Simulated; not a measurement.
Correlation energies of C4H9B, SMILES `C=C(C)BC` by basis set

```xyz
14

C     1.7697    0.9602   -0.3409
C     0.7142    0.2036   -0.0101
C     0.8691   -0.9868    0.8907
B    -0.6641    0.6074   -0.5956
C    -2.0010   -0.1423   -0.3134
H     1.6537    1.8201   -0.9921
H     2.7754    0.7517    0.0202
H     0.2439   -0.8872    1.7832
H     1.9031   -1.1262    1.2146
H     0.5438   -1.9032    0.3890
H    -0.6898    1.5807   -1.3020
H    -2.5449   -0.3370   -1.2445
H    -2.6584    0.5332    0.2522
H    -1.9149   -1.0742    0.2488
```

The species carries charge 0 and has multiplicity 1. The geometry is a stationary point of PBE0-D4/def2-TZVP. It is one conformer, not always the lowest. Frozen core, restricted reference. CBS rows extrapolate triple and quadruple zeta; past MP2 they add the triple-zeta difference.

```
     basis     HF (Eh)  MP2 corr.
def2-TZVPP  -181.44567   -0.77759
def2-QZVPP  -181.45414   -0.82621
```

Question: Estimate the CCSD correlation energy and the (T) correction in each basis where they were run (hartree).

Answer: 
```tsv
basis	CCSD corr.	(T)
def2-TZVPP	-0.83121	-0.03482
CBS(def2)	-0.91583	as TZ
```

Wall times of runs on this molecule (14 atoms): PBE0-D4/def2-TZVPP single point, 2.5 s; MP2/def2-QZVPP single point, 31 s; PBE0-D4/def2-TZVP relaxation, 55 s. They ran on 4 threads of Arm Neoverse V2. The hosts were shared, so the times are rough. The program was a development build.
